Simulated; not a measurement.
Species: Lu3+. Configuration: [Kr] 4d10 4f14 5s2 5p5.75 5d0.25 (fractional occupations, a model configuration). Method: scalar-relativistic Kohn-Sham, SCAN, spin-polarised, spherical densities, finite nucleus; open shells are filled with parallel spins first (spin-orbit coupling, left out, can overturn this in heavy ions); meta-GGA in the generalised Kohn-Sham scheme; Fermi nuclear charge, rms radius 5.37 fm; computed with a radial shooting solver on a logarithmic mesh with Libxc functionals.

Unscreened Slater integrals over Kohn-Sham orbitals (cm^-1). They are taken over the spin-up orbitals.

integral    value
F0(5d,5d)   99395
F2(5d,5d)   52035
F4(5d,5d)   34330
F0(5d,4f)  127110
F2(5d,4f)   30374
F4(5d,4f)   14653
G1(5d,4f)   14418
G3(5d,4f)   11499
G5(5d,4f)  8703.8
F0(5d,5p)  115240
F2(5d,5p)   55381
G1(5d,5p)   64772
G3(5d,5p)   39873
F0(5d,5s)  119790
G2(5d,5s)   40014
F0(4f,4f)  287240
F2(4f,4f)  134780
F4(4f,4f)   84223
F6(4f,4f)   60498
F0(4f,5p)  174820
F2(4f,5p)   58101
G2(4f,5p)   29593
G4(4f,5p)   22851
F0(4f,5s)  198130
G3(4f,5s)   35559
F0(5p,5p)  144760
F2(5p,5p)   78023
F0(5p,5s)  155410
G1(5p,5s)  103440
F0(5s,5s)  169590

Derived for the open shells (J is the average intra-shell exchange parameter used in DFT+U). 5p: J = F2/5 = 15600 cm^-1. 5d: Racah B = F2/49 - 5 F4/441 = 672.7 cm^-1, C = 35 F4/441 = 2725 cm^-1, C/B = 4.05, F4/F2 = 0.660, J = (F2 + F4)/14 = 6169 cm^-1.

The run behind this took 0.34 s (wall time) on one thread (processor not recorded).
